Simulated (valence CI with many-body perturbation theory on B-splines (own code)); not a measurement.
**Which ion has this spectrum?**

A relativistic CI+MBPT calculation for an atom or ion with 82 electrons gives these levels (cm⁻¹):

```
J  Parity       E     g
4    even     0.0  0.77
2    even   21482  0.85
0    even   68579      
5    even   68661  0.94
4    even   81736  0.96
1    even   85612  0.26
6    even   89588  0.97
3    even   92988  0.96
2    even   93825  0.78
7    even   93956  0.99
3    even   96296  1.07
8    even   96948  1.00
2    even  103039  1.32
5    even  111898  1.06
```

The energies are calculated, and their last digits are not significant.

(1) Which is it?
A. Fl32+
B. Mc33+
C. Ts35+
D. Nh31+

Results:

(1) B. Mc33+, ground level (5f5/2^4) J=4.

The calculation behind this took 3 min (wall time) on one thread of Intel Xeon at 2.3 GHz. The host was shared, so the time is rough.
